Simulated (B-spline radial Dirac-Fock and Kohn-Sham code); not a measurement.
Electron momentum distribution of Ac⁺: Compton profiles

System: Ac⁺, configuration [Rn] 7s1 7p1 (not the ground configuration).

The computed values come from a radial B-spline solver: the impulse approximation on Dirac-Fock orbitals of the configuration average with a finite nucleus. pz is in atomic units of momentum; subshell profiles are per electron, for a selection of subshells; open shells are spread over both j values by their weights.

```csv
pz,J total,J 3p3/2,J 5p1/2,J 5d3/2,J 7p3/2
0,12.84,0.0395,0.169,0.158,1.27
0.1,12.63,0.0395,0.169,0.158,1.26
0.14,12.43,0.0395,0.169,0.158,1.23
0.19,12.10,0.0395,0.169,0.158,1.15
0.27,11.43,0.0395,0.169,0.158,0.930
0.38,10.48,0.0395,0.169,0.158,0.536
0.53,9.469,0.0395,0.169,0.158,0.167
0.73,8.536,0.0395,0.168,0.158,0.0489
1,7.392,0.0395,0.164,0.157,0.0427
1.4,6.119,0.0395,0.151,0.151,0.0156
2,5.123,0.0395,0.118,0.128,0.00266
2.8,4.025,0.0393,0.0647,0.0804,0.00215
3.8,3.004,0.0387,0.0233,0.0313,0.000745
5.4,2.266,0.0367,0.0115,0.00669,0.000203
7.5,1.611,0.0315,0.00856,0.00535,0.000137
10,1.034,0.0230,0.00253,0.00286,3.26e-05
14,0.5777,0.0105,0.00110,0.000542,1.92e-05
20,0.2909,0.00260,0.000572,0.000355,6.50e-06
28,0.1372,0.00168,9.31e-05,0.000191,1.36e-06
39,0.05933,0.00125,6.33e-05,4.58e-05,1.14e-06
55,0.02309,0.000436,3.57e-05,5.84e-06,< 1e-6
```

J(0) = 12.84. The 6p3/2 subshell gives the largest part, 15 %.

Mean momentum ⟨p⟩ by subshell (a.u.): 1s1/2 105, 2s1/2 37.2, 2p1/2 48.4, 2p3/2 39.7, 3s1/2 18.5, 3p1/2 22.1, 3p3/2 19.5, 3d3/2 23.4, 3d5/2 22.6, 4s1/2 9.85, 4p1/2 11.1, 4p3/2 10.0, 4d3/2 11.2, 4d5/2 10.9, 4f5/2 11.8, 4f7/2 11.6, 5s1/2 4.76, 5p1/2 5.11, 5p3/2 4.61, 5d3/2 4.60, 5d5/2 4.45, 6s1/2 1.99, 6p1/2 2.02, 6p3/2 1.78, 7s1/2 0.709, 7p1/2 0.645, 7p3/2 0.599.
